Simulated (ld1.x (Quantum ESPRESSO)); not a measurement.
Configuration tests for At (Z = 85) (PAW)

```json
{"Element": "astatine (At)", "Generator": "ld1.x (Quantum ESPRESSO) 7.5", "Type": "PAW", "Functional": "BLYP", "Relativity": "scalar-relativistic", "Frozen core": "[Xe] 4f14", "Valence charge": "17", "Reference configuration": "5d10 6s1 6p6", "Partial waves": "6s (bound): rcut 1.50, rcutus 1.95 bohr; 6s channel at 1.6 Ry: rcut 1.50, rcutus 1.95 bohr; 6p (bound): rcut 1.85, rcutus 2.35 bohr; 6p channel at 1.5 Ry: rcut 1.85, rcutus 2.35 bohr; 5d (bound): rcut 1.85, rcutus 2.05 bohr; 5d channel at -2.6 Ry: rcut 1.85, rcutus 2.05 bohr", "Local potential": "all-electron potential smoothed inside 2.05 bohr (lloc = -1)", "Core correction": "Bessel-smoothed model core inside 1.95 bohr", "Augmentation charge": "PSQ, inside the norm-conserving radii"}
```

Energies are relative to the spin-unpolarised reference configuration 5d10 6s1 6p6; without spin polarisation the order of configurations can differ from experiment.

```tsv
valence configuration	charge	ΔE all-electron (eV)	error AE − PS (meV)
5d10 6s2 6p5	0	-12.916	+1.7
5d10 6s2 6p4	+1	-2.588	-2.9
5d9 6s2 6p5	+1	33.218	-95
5d9 6s2 6p6	0	21.780	-82
5d10 6s2 6p2	+3	43.528	-26
5d10 6s2 6p1	+4	80.643	-50
```

Q: What are ΔE and the potential's error for 5d10 6s2 6p3?

A: ΔE = 15.982 eV all-electron; the error (AE − PS) is -12 meV.

ld1.x printed “convergence not achieved” for 1 of the counted tests; its residual had stalled under 1e-8, short of the target of 1e-14.

Timing: the calculation behind this took 5 s of wall time on one thread (processor not recorded).
